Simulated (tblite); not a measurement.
Isopropyl iodide, C3H7I.
InChI=1S/C3H7I/c1-3(2)4/h3H,1-2H3

Level: GFN2-xTB in tblite, geometry and Hessian alike; calculated harmonic values, unscaled, isolated species. The method is semi-empirical: single wavenumbers can be off by several per cent or more.

Harmonic wavenumbers (cm⁻¹): 235.2, 246.6, 265.8, 278.1, 401.2, 522.6, 931.9, 951.0, 979.9, 1068.0, 1151.5, 1161.3, 1231.7, 1302.8, 1413.2, 1424.1, 1484.9, 1486.3, 1493.7, 1497.6, 2968.7, 3005.7, 3010.9, 3026.4, 3032.1, 3034.8, 3037.5.

A = 8136, B = 2162, C = 1807 MHz; mass 169.959 u (most abundant isotopes); point group Cs, symmetry number 1.

Problem. What is the zero-point energy?

Solution. Half the sum of the wavenumbers: 20322 cm⁻¹ = 58.10 kcal/mol.

Problem. Give the ideal-gas entropy at 298.15 K and 1 bar in the rigid-rotor, harmonic-oscillator model (classical rotation).

Solution. Translation 41.33, rotation 26.72, vibration 8.98: S = 77.0 cal/(mol K).

Problem. And Cp and H(298.15 K) − H(0)?

Solution. Cp = 20.53 cal/(mol K), of which vibrations give 12.58 (their classical limit is 27 R = 53.7); H(298.15 K) − H(0) = 4.06 kcal/mol without the zero-point energy, 1.69 from vibrations.

Problem. How do the functions run with temperature in this model?

Solution. 
```
T (K)  S (cal/(mol K))  Cp (cal/(mol K))  H − H(0) (kcal/mol)  G − H(0) (kcal/mol)  ln q(vib)
  100             60.4              11.1                 0.88                -5.16       0.11
  200             69.8              16.2                 2.26               -11.69       0.78
  300             77.1              20.6                 4.09               -19.05       1.69
  500             89.9              29.8                 9.15               -35.78       3.70
  800            106.2              39.8                19.70               -65.27       6.87
 1000            115.6              44.4                28.15               -87.47       8.93
```

q(vib) and H(0) count from the zero-point level.

Problem. Which modes carry the vibrational entropy at 298.15 K?

Solution. 235.2 cm⁻¹: 1.84; 246.6 cm⁻¹: 1.75; 265.8 cm⁻¹: 1.62; 278.1 cm⁻¹: 1.55; 401.2 cm⁻¹: 0.96; 522.6 cm⁻¹: 0.60 cal/(mol K); the other 21 give 0.65 together.

Problem. What must be added to the electronic energy to get the Gibbs energy at 298.15 K and 1 bar?

Solution. ZPE + [H(298.15 K) − H(0)] − T·S = 58.10 + 4.06 − 22.96 = 39.20 kcal/mol.

Hindered rotation and anharmonicity are outside this model.

The GFN2-xTB harmonic vibrations run behind this (11 atoms in its input) needed 0.21 s (wall time) on one thread of Arm Neoverse V1. The host was shared with other jobs.
